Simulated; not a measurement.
Question: Method: non-relativistic Kohn-Sham, LDA (Slater exchange, Perdew-Wang correlation), spin-polarised, spherical densities, point nucleus; open shells are filled with parallel spins first (spin-orbit coupling, left out, can overturn this in heavy ions); computed with a radial shooting solver on a logarithmic mesh with Libxc functionals. Response by self-consistent Sternheimer equations with the Hartree and adiabatic LDA kernel. For heavy and open-shell atoms this level of theory can miss by tens of per cent. Rank Rf5+, Rf6+, Rf, Rf2+, Rf+, Rf4+, Rf3+ (NIST ground configurations) by static dipole polarisability, largest first.

Answer: Rf 144.1, Rf+ 80.80, Rf2+ 55.29, Rf3+ 33.18, Rf4+ 4.783, Rf5+ 4.069, Rf6+ 3.531 bohr^3.

Cost: 7 timed runs behind this took 2.7 to 4 s of wall time each (median 3 s), on one thread (processor not recorded).
